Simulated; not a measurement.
Cost and result up the ladder for cis-MoCpI(phosphinine)(CO)2 (C₁₂H₁₀IMoO₂P) (27 atoms). Charge 0, multiplicity 1. Geometry: PBE-D4/def2-SVP.

```csv
atom,x (Å),y (Å),z (Å)
C1,1.1088,2.2509,-0.4087
C2,1.8077,1.1495,-1.0139
C3,2.8955,0.8012,-0.1623
C4,2.8794,1.6661,0.9789
C5,1.7815,2.5814,0.8222
C6,-0.5067,-2.1495,-1.1773
C7,-1.5157,-2.7179,-1.9613
C8,-2.8557,-2.2917,-1.9539
C9,-3.3081,-1.2284,-1.1546
C10,-2.4850,-0.4852,-0.2997
C11,-0.8133,1.3454,1.6781
C12,0.9275,0.3478,3.0462
I13,1.9062,-2.1081,1.5228
Mo14,0.8509,0.5235,1.0774
O15,-1.7940,1.8768,2.0412
O16,0.9867,0.3362,4.2100
P17,-0.7912,-0.8229,-0.0854
H18,0.2483,2.7786,-0.8373
H19,1.5543,0.6652,-1.9646
H20,3.5954,-0.0268,-0.3241
H21,3.5988,1.6482,1.8062
H22,1.5291,3.4088,1.4958
H23,0.5163,-2.5545,-1.2061
H24,-1.2402,-3.5579,-2.6208
H25,-3.5794,-2.8124,-2.5989
H26,-4.3763,-0.9582,-1.2022
H27,-2.9209,0.3339,0.2921
```

The program on 2 threads of AMD EPYC 7R13 on a shared host and a share (18 GiB) of an NVIDIA H100 80GB HBM3. Times are rough, and most runs start from the orbitals of an earlier one. No level here is sound enough to serve as a yardstick. Binding counts from free atoms at the same level (C triplet, I doublet, Mo septet, O triplet, P quartet, H doublet; other spins of the atoms weren't run), without zero-point energy or a counterpoise term.

In the def2 sets I, Mo take a core potential; there is no spin–orbit coupling. Single mean-field runs in def2-TZVP are fitted with def2-universal-jkfit. No other spin state of charge 0 was run.

Run but left out: HF/STO-3G (restricted singlet, unstable in another Hartree–Fock run and untested here); MP2/def2-TZVP (restricted singlet, unstable towards broken spin symmetry).

```csv
level,functions,wall time,binding energy per atom (eV),remarks
PBE-D4/def2-SVP,321,4.6 s,5.22,restricted SCF unstable in HF
PBE0-D4/def2-SVP,321,5.5 s,5.05,restricted SCF unstable in HF
PBE0-D4/def2-TZVP,621,5.5 s,4.99,restricted SCF unstable in HF
LDA (SPW92)/def2-TZVP,621,5.5 s,5.79,restricted SCF unstable in HF
PBE-D4/def2-TZVP (with forces),621,7 s,5.16,–
r2SCAN-D4/def2-TZVP,621,8 s,4.96,restricted SCF unstable in HF
```
